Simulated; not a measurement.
Consider the cleavage of the Si–Si bond: `O[SiH2][SiH](O)[SiH3]` + `OC(F)[SiH3]` → `FC([SiH3])O[SiH3]` + `O[SiH2][SiH2]O`.

Program: an electronic-structure code. Geometries: PBE0-D4/def2-TZVP. ΔE: electronic, gas phase. CCSD(T)/CBS is the MP2 limit (def2-TZVPP, def2-QZVPP) plus CCSD(T) − MP2 in def2-TZVPP, frozen cores. Each species was taken in one conformer, which may not be the lowest.

`O[SiH2][SiH](O)[SiH3]`:

```xyz
13

O     0.635   -1.405   -2.139
Si   -0.575   -0.437   -1.531
Si    0.609    0.624    0.203
O     1.946   -0.328    0.444
Si   -0.621    0.786    2.186
H     0.421   -2.021   -2.842
H    -1.112    0.481   -2.576
H    -1.721   -1.270   -1.061
H     1.000    2.000   -0.228
H     2.146   -0.913   -0.294
H     0.176    1.395    3.285
H    -1.093   -0.556    2.621
H    -1.811    1.646    1.932
```

`OC(F)[SiH3]`:

```xyz
9

O     1.622   -0.088   -0.129
C     0.333   -0.423   -0.483
F     0.088   -0.047   -1.806
Si   -0.885    0.513    0.657
H     2.243   -0.660   -0.593
H     0.175   -1.510   -0.463
H    -0.607    1.966    0.565
H    -2.266    0.216    0.203
H    -0.702    0.033    2.049
```

`FC([SiH3])O[SiH3]`:

Cartesian coordinates in Å:
```
F -0.449 -0.673 -1.527
C 0.349 -0.218 -0.478
Si 1.310 -1.698 0.260
O -0.449 0.342 0.498
Si -1.407 1.678 0.250
H 1.006 0.543 -0.926
H 2.196 -1.188 1.338
H 2.129 -2.321 -0.810
H 0.332 -2.669 0.804
H -2.686 1.317 -0.407
H -1.666 2.237 1.596
H -0.665 2.649 -0.598
```

`O[SiH2][SiH2]O`:

Z-matrix (Å, degrees):
```
Si
Si 1 2.355
O 1 1.666 2 99.0
H 1 1.492 2 114.6 3 -117.8
H 1 1.492 2 114.8 3 118.1
O 2 1.652 1 104.4 3 4.7
H 2 1.489 1 112.0 3 -115.1
H 2 1.488 1 112.5 3 123.9
H 3 0.958 1 118.7 2 -179.1
H 6 0.962 2 113.9 1 -4.7
```

```json
{"species": "`O[SiH2][SiH](O)[SiH3]`", "CCSD(T)/CBS(def2) energy (Eh)": "-1022.47376"}
{"species": "`OC(F)[SiH3]`", "CCSD(T)/CBS(def2) energy (Eh)": "-505.08050"}
{"species": "`FC([SiH3])O[SiH3]`", "CCSD(T)/CBS(def2) energy (Eh)": "-795.39163"}
{"species": "`O[SiH2][SiH2]O`", "CCSD(T)/CBS(def2) energy (Eh)": "-732.19355"}
```

(1) Work out ΔE.

Largest T1 diagnostic among the species: 0.013.

Results:

(1) ΔE = (-795.39163) + (-732.19355) − (-1022.47376) − (-505.08050) = -0.03092 Eh = -0.84 eV.

In def2-TZVPP, CCSD(T) changes the Hartree–Fock value by +0.23 eV (the triples alone add +0.03 eV) and MP2 changes it by +0.16 eV. From PBE to PBE0 (25 % exact exchange), in def2-TZVPP and without D4, ΔE moves by −0.07 eV.

Wall-clock times of runs on species here (9 to 13 atoms): PBE0-D4/def2-TZVPP single point (4 runs), 3.3 to 5.5 s each on 2 to 4 threads; MP2/def2-QZVPP single point (4 runs), 22 to 37 s each on 2 to 4 threads; PBE0-D4/def2-TZVP relaxation (4 runs), 28 s to 2.3 min each on 2 to 4 threads; PBE0-D4/def2-TZVP vibrational analysis (2 runs), 2.2 to 3 min each on 2 threads; CCSD(T)/def2-TZVPP single point (4 runs), 99 s to 5.7 min each on 2 to 4 threads. The processor was Arm Neoverse V1 (where recorded). Some hosts were shared, and the program was a development build.
